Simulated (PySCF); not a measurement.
## Structure from NMR data

Molecular formula: C5H10N2Si. Simulated spectra:

¹H NMR (500 MHz, computed): δ 6.70 (m, 1H), 6.58 (m, 1H), 6.45 (m, 1H), 5.07 (s, 3H), 3.77 (s, 2H), 0.66 (br s, 2H).

¹³C{¹H} NMR (computed): δ 139.4 (C), 128.5 (CH), 125.6 (CH), 119.1 (CH), 44.9 (CH2).

How the numbers were obtained: shieldings: GIAO PBE0/pcSseg-1, structure optimised with GFN2-xTB, in PySCF 2.14 (relativity neglected, a single conformation, fast rotation and ring inversion assumed for equivalent nuclei, gas phase).

Referencing at the same level of theory: ¹H (31.72 ppm) and ¹³C (186.93 ppm) vs TMS.

Problem. Which of these isomers gave the spectra?
A. CCc1nccn1[SiH3]
B. NCc1ccn([SiH3])c1
C. C=C[C@@H]1C=NN([SiH3])C1
D. CCc1cn([SiH3])cn1

Solution. B. 

1. The formula gives 3 degrees of unsaturation (1 ring in the answer).
2. 5 carbon signals for 5 carbons: no two carbons are equivalent.
3. Carbon types of the structure: 1 × C, 3 × CH, 1 × CH2, leaving 5 H on heteroatoms.
4. δC 139.4: substituted aromatic carbon.
5. δC 128.5, 125.6: aromatic CH next to a ring nitrogen.
6. δC 119.1: aromatic CH.
7. δH 6.70, 6.45: hydrogen on an aromatic CH next to a ring nitrogen; aromatic region.
8. δH 3.77: hydrogen on an sp3 CH2 bonded to N, on an aromatic ring; its carbon carries N, hence the downfield position.

The others: CCc1nccn1[SiH3] has carbons computed at 157.9, 136.4, 126.4, 26.9, 18.2, with a different DEPT pattern; CCc1cn([SiH3])cn1 has carbons computed at 156.4, 144.5, 120.0, 26.8, 20.4, with a different DEPT pattern; C=C[C@@H]1C=NN([SiH3])C1 would give 8 signals for carbon-bound and other non-exchanging H, not 5.

OH and NH positions are those of a molecule without intermolecular hydrogen bonds; in solution they move with solvent, concentration and temperature, and exchange usually removes their couplings. Shifts are as computed. Against solution values, carbons near 30 ppm lie about +3 ppm off and those near 130 ppm about +5 ppm. Of 1309 compounds with measured shifts, 239 miss one by over three times the rms of a fit or turn the order of signals round; such compounds aren't used in these exercises. Multiplicities follow the n + 1 count of equivalent neighbours, as no J values were calculated; m marks all less simple cases, F and P coupling included.

Run times: 4 timed runs behind this (PBE0/pcSseg-1 NMR shielding; inputs of 18 atoms) took 28 s to 1.7 min of wall time each, on one thread of Arm Neoverse V2 (where recorded). Some hosts were shared with other jobs, which can slow a run.
